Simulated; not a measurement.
Reactions of Cl$_{2}$H$_{2}$OSn (`[OH][SnH]([Cl])[Cl]`).

Program: an electronic-structure code. Geometries: PBE0-D4/def2-TZVP. ΔE: electronic, gas phase. CBS: MP2 limit from def2 TZ/QZ plus the TZ coupled-cluster correction, frozen cores. This one scheme is used for every species. Elements past krypton have def2 core potentials. For Br, Cd, Ga, In, Se, Sn outer-core shells are correlated without core-valence functions, which leaves a few kJ/mol of doubt a bond. Scalar relativity is left out up to krypton. Each species was taken in one conformer, which may not be the lowest. Close contacts that the SMILES don't draw, and that count in the energies: O···B 1.68 Å in `BCO`.

**Question.** Order these by ΔE at CCSD(T)/CBS, lowest first. (An estimate is asked.)
A. `[OH][SnH]([Cl])[Cl]` + `[OH][Ga]([OH])[SH]` → `[OH][SnH]([OH])[Cl]` + `[OH][Ga]([SH])[Cl]`
B. `[OH][SnH]([Cl])[Cl]` + `BCO` → `B[CH2][SnH]([Cl])[Cl]` + `OO`
C. `[OH][SnH]([Cl])[Cl]` + `C[N](C)[InH][Br]` → `[Cl][SnH]([Cl])[Br]` + `C[N](C)[InH][OH]`
D. `[OH][SnH]([Cl])[Cl]` + `CCO[SiH](C)F` → `[CH3][Sn]([OH])([Cl])[Cl]` + `CO[SiH](C)F`
E. `[OH][SnH]([Cl])[Cl]` + `C[O][Cd][F]` → `C[O][SnH]([OH])[Cl]` + `[F][Cd][Cl]`
F. `[OH][SnH]([Cl])[Cl]` + `OC(F)[SeH]` → `[Cl][SnH]([Cl])[SeH]` + `OC(O)F`
G. `[OH][SnH]([Cl])[Cl]` + SiH₄ → `[SiH3][SnH]([Cl])[Cl]` + H₂O
H. `[OH][SnH]([Cl])[Cl]` + `C[O][Al]([F])[Br]` → `C[O][Sn]([OH])([Cl])[Cl]` + `[F][AlH][Br]`

**Answer.** F (-71.3 kJ/mol), E (-61.7 kJ/mol), D (-40.2 kJ/mol), G (-10.5 kJ/mol), A (+1.9 kJ/mol), C (+40.1 kJ/mol), H (+108.1 kJ/mol), B (+246.9 kJ/mol).

Largest T1 diagnostic: 0.018, for `C[O][Cd][F]`.

Wall-clock times of runs on species here (3 to 15 atoms): PBE0-D4/def2-TZVP relaxation (25 runs), 0.8 s to 2.4 min each on 2 to 4 threads, plus one NVIDIA H100 GPU for 6 of the runs; PBE0-D4/def2-TZVP vibrational analysis (19 runs), 0.8 s to 5.5 min each on 2 to 4 threads, plus one NVIDIA H100 GPU for 3 of the runs. They ran on various AMD EPYC and Arm Neoverse processors (where recorded). Some hosts and some GPUs were shared, and the program was a development build.
